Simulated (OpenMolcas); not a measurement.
Ionisation energies of francium

```yaml
Program: OpenMolcas
Basis: ANO-RCC-VTZP [9s8p5d3f2g]
Scalar_Hamiltonian: DKH2, point nucleus
Spin-orbit_coupling: RASSI with atomic mean-field integrals over the reference wave functions, term energies averaged over their components
```

Active shells in each charge state: the valence s, p, d shells, with orbitals averaged over the low states. Where CASPT2's correlated closed shells are named, they are those of the first ion.

A. CASSCF
B. SS-CASPT2, IPEA 0.25 Eh, imaginary shift 0.1 Eh (closed shells correlated: 6s 6p)
C. SS-CASPT2, IPEA 0.25 Eh, imaginary shift 0.1 Eh (closed shells correlated: none)
D. SS-CASPT2, IPEA 0.25 Eh, imaginary shift 0.1 Eh (closed shells correlated: 5d 6s 6p)
E. SS-CASPT2, IPEA 0 Eh, imaginary shift 0.1 Eh (closed shells correlated: 6s 6p)

Energies in eV between the lowest computed levels, named as in B; reference values from the NIST Atomic Spectra Database with their kind.

| From | To | A | B | C | D | E | Spin-orbit share in B | Reference |
| --- | --- | --- | --- | --- | --- | --- | --- | --- |
| Fr 7s ²S_1/2 | Fr+ 6p⁶ ¹S₀ | 3.564 | 3.884 | 3.564 | 3.925 | 3.920 | +0.000 | 4.073 (measured) |

Error against the reference values, in %:

```
From  Reference      A     B      C     D     E
  Fr   measured  -12.5  -4.6  -12.5  -3.6  -3.8
```

Absolute error against the one measured value: A 0.51 eV, B 0.19 eV, C 0.51 eV, D 0.15 eV, E 0.15 eV.

The lowest level within the active space need not be the ion's true ground level.

Timing: the OpenMolcas run behind this took 66 s (wall time) on one thread (processor not recorded).
